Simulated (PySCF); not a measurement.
**A search over the determinants of AtN**

Unrestricted PBE0; At cc-pVTZ-PP with ECP60, N cc-pVTZ; scalar-relativistic core potentials (PySCF 2.14). Outer shells of the fragments: At 5d10 6s2 6p5; N 2s2 2p3.

Followed along the bond (rough minima from three points):

```tsv
2Ms+1	unpaired	⟨S²⟩ at the start	R at minimum (Å)	Te (eV)
3	π ↑↑	2.02	2.08	0.00
1	π ↑↓	1.01	2.06	0.47
5	σ ↑, π ↑↑↑	6.01	none in the scan	≤ 3.12
```

Solutions found at the starting distance of 2.080 Å, counted from the lowest of them; the search is not exhaustive and high or unbound solutions are not listed, so other states can lie among these:

| 2Ms+1 | unpaired | term | E (eV) | ⟨S²⟩ | ⟨Lz²⟩ | μ (D) |
| --- | --- | --- | --- | --- | --- | --- |
| 3 | π ↑↑ | ³Σ⁻ | 0.00 | 2.02 | 0.00 | -1.83 |
| 1 | π ↑↓ | mixed | 0.47 | 1.01 | 2.01 | -2.03 |
| 1 | none | mixed | 1.79 | 0.00 | 2.00 | -2.67 |
| 3 | σ ↑, π ↑ | mixed | 3.30 | 2.46 | 1.01 | -1.08 |
| 3 | π ↑↑ | mixed | 3.56 | 2.01 | 2.02 | -3.94 |
| 3 | σ ↑, π ↑ | ³Π | 3.63 | 2.01 | 1.01 | -2.55 |
| 1 | σ ↓, π ↑ | mixed | 3.64 | 1.40 | 1.01 | -1.27 |
| 5 | σ ↑, π ↑↑↑ | ⁵Π | 4.04 | 6.01 | 1.01 | -1.54 |
| 1 | σ ↓, π ↑ | mixed | 4.07 | 1.01 | 1.01 | -2.67 |
| 5 | σ ↑↑, π ↑↑ | ⁵Σ⁻ | 4.28 | 6.01 | 0.00 | 0.09 |

A term symbol is given only where ⟨S²⟩ and ⟨Lz²⟩ are close to those of a pure state; real π, δ and φ orbitals otherwise mix terms. A positive dipole means At(−)N(+).

Spin–orbit coupling is left out, which matters for elements this heavy, above all for dissociation energies. Counting both spins, an empty level lies below a filled one in some of these solutions, because spin and occupation are held.

The PySCF run behind this (2 atoms in its input) took 12 s on 4 threads of Arm Neoverse V1. The host was shared with other jobs, which can slow a run.
